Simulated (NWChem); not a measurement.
|  | SMILES | formula | geometry optimised at |
|---|---|---|---|
| A | CO[Si](N)(F)F | CH5F2NOSi | PBE0/def2-SVP |
| B | [SiH3]C(Cl)=C=CCl | C3H4Cl2Si | PBE0/def2-SVP |
| C | CN[Si](F)(O)F | CH5F2NOSi | PBE0/def2-SVP |
| D | ClC([SiH2]Cl)=C=C | C3H4Cl2Si | PBE0/def2-SVP |

Q: Rank by dipole moment, lowest first, as NWChem gives it at CAM-B3LYP/def2-SVP. Flexible species stand in one conformer each, which need not be the lowest.

A: B (1.37 D), D (2.54 D), A (3.33 D), C (3.59 D)
